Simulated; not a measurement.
The numbers below are computed, except where a source is named.
The einsteinium ion Es92+, 7 electrons, occupied as [He] 2s2 2p3.

Code: a radial shooting solver on a logarithmic mesh with Libxc functionals. Model: Dirac Kohn-Sham, BLYP, spin-unpolarised, spherical densities, finite nucleus; open shells fill j = l - 1/2 first; Fermi nuclear charge, rms radius 5.85 fm (estimated from 0.836 A^(1/3) + 0.57 fm).

Energy parts (hartree):
total: -18306.2278
kinetic: 26233.5694
electron-nucleus: -45082.1301
Hartree: 704.5198
exchange-correlation: -162.1870

Orbitals (lengths in bohr, moments of r in powers of bohr; r(max) is where P^2 peaks):
| orbital | occ. | eigenvalue (hartree) | <1/r> | <r^4> | r(max) | small-component weight |
|---|---|---|---|---|---|---|
| 1s1/2 | 2 | -5529.496 | 140.8 | 1.301e-07 | 0.007060 | 1.52e-01 |
| 2s1/2 | 2 | -1372.498 | 37.17 | 0.00001537 | 0.04266 | 3.78e-02 |
| 2p1/2 | 2 | -1353.098 | 37.13 | 8.345e-06 | 0.02957 | 3.78e-02 |
| 2p3/2 | 1 | -1136.703 | 25.54 | 0.00001744 | 0.03911 | 3.15e-02 |
| 3s1/2 | 0 | -572.9946 | 14.64 | 0.0004211 | 0.1150 | 1.53e-02 |
| 3p1/2 | 0 | -566.2480 | 14.64 | 0.0003292 | 0.1046 | 1.53e-02 |
| 3p3/2 | 0 | -504.8978 | 11.25 | 0.0005417 | 0.1212 | 1.34e-02 |

The highest occupied level is 2p3/2 at -30931 eV. Summed over all electrons, <r^2> = 0.01321 bohr^2, which gives a Langevin (diamagnetic) susceptibility term of -0.0105 x 10^-6 cm^3/mol.

Run time: the run behind this took 0.04 s of wall time on one thread (processor not recorded).
